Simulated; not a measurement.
Reactions of GeH6OSi, SMILES `O[SiH2][GeH3]`.

Gas-phase electronic energies from the program, PBE0-D4/def2-TZVP geometries. CBS: MP2 limit from def2 TZ/QZ plus the TZ coupled-cluster correction, frozen cores. This one scheme is used for every species. DFT in def2-TZVPP. def2 core potentials past Kr. For Ge, In outer-core shells are correlated without core-valence functions, which leaves a few kJ/mol of doubt a bond. Scalar relativity is left out up to krypton. Each species was taken in one conformer, which may not be the lowest. Close contacts that the SMILES don't draw, and that count in the energies: H···B 1.34 Å in `BB[SiH2]O`.

```json
{"reaction": "`O[SiH2][GeH3]` + `CO[SiH](O)F` → `CO[SiH](F)[O][GeH3]` + `O[SiH3]`", "RPA@PBE/def2-TZVPP (eV)": "-0.40", "ωB97M-V (eV)": "-0.30"}
{"reaction": "`O[SiH2][GeH3]` + CH₃OH → `CO[SiH2][GeH3]` + H₂O", "RPA@PBE/def2-TZVPP (eV)": "-0.05", "ωB97M-V (eV)": "-0.03"}
{"reaction": "`O[SiH2][GeH3]` + `N[SiH2][SiH3]` → `[SiH3][SiH2][NH][GeH3]` + `O[SiH3]`", "RPA@PBE/def2-TZVPP (eV)": "-0.09", "ωB97M-V (eV)": "0.03"}
{"reaction": "`O[SiH2][GeH3]` + H₂S → `O[SiH2]S` + GeH₄", "RPA@PBE/def2-TZVPP (eV)": "-0.58", "ωB97M-V (eV)": "-0.66"}
{"reaction": "`O[SiH2][GeH3]` + H₂ → `[SiH3][GeH3]` + H₂O", "RPA@PBE/def2-TZVPP (eV)": "0.55", "ωB97M-V (eV)": "0.60"}
{"reaction": "`O[SiH2][GeH3]` + `N=C=S` → `S=C=[N][GeH3]` + `O[SiH3]`", "RPA@PBE/def2-TZVPP (eV)": "-0.46", "ωB97M-V (eV)": "-0.39"}
{"reaction": "`O[SiH2][GeH3]` + `N[SiH](O)O` → `O[SiH2]N[SiH](O)O` + GeH₄", "RPA@PBE/def2-TZVPP (eV)": "-0.79", "ωB97M-V (eV)": "-0.81"}
{"reaction": "`O[SiH2][GeH3]` + `[SiH3][GeH2][GeH2][SiH2][GeH3]` → `[GeH3][SiH2][GeH2][SiH2][GeH3]` + `[OH][GeH2][SiH3]`", "RPA@PBE/def2-TZVPP (eV)": "0.76", "ωB97M-V (eV)": "0.82"}
{"reaction": "`O[SiH2][GeH3]` + `C[NH][InH2]` → `C[N]([GeH3])[InH2]` + `O[SiH3]`", "RPA@PBE/def2-TZVPP (eV)": "-0.09", "ωB97M-V (eV)": "0.05"}
{"reaction": "`O[SiH2][GeH3]` + `BB` → `BB[SiH2]O` + GeH₄", "RPA@PBE/def2-TZVPP (eV)": "0.06", "ωB97M-V (eV)": "-0.03"}
```

Problem. Give the CCSD(T)/CBS values in the same order. (Estimate.)

Solution. The calculation gave: -0.29, -0.06, 0.01, -0.62, 0.58, -0.40, -0.76, 0.82, -0.02, -0.02 eV.

Largest T1 diagnostic: 0.019, for `N=C=S`.

Wall times of runs on species here (2 to 17 atoms): PBE0-D4/def2-TZVPP single point (25 runs), 0.05 to 7.5 s each on 2 to 4 threads, plus one NVIDIA H100 GPU for 5 of the runs; wB97M-V/def2-TZVPP single point (25 runs), 0.15 to 21 s each on 2 to 4 threads, plus one NVIDIA H100 GPU for 5 of the runs; CCSD(T)/def2-TZVPP single point (25 runs), 0.1 s to 4.9 min each on 2 to 4 threads, plus one NVIDIA H100 GPU for 8 of the runs; PBE0-D4/def2-TZVP vibrational analysis (22 runs), 0.15 s to 3.3 min each on 2 to 4 threads, plus one NVIDIA H100 GPU for 3 of the runs. They ran on various AMD EPYC and Arm Neoverse processors (where recorded). Some hosts and some GPUs were shared with other jobs. The program was a development build.
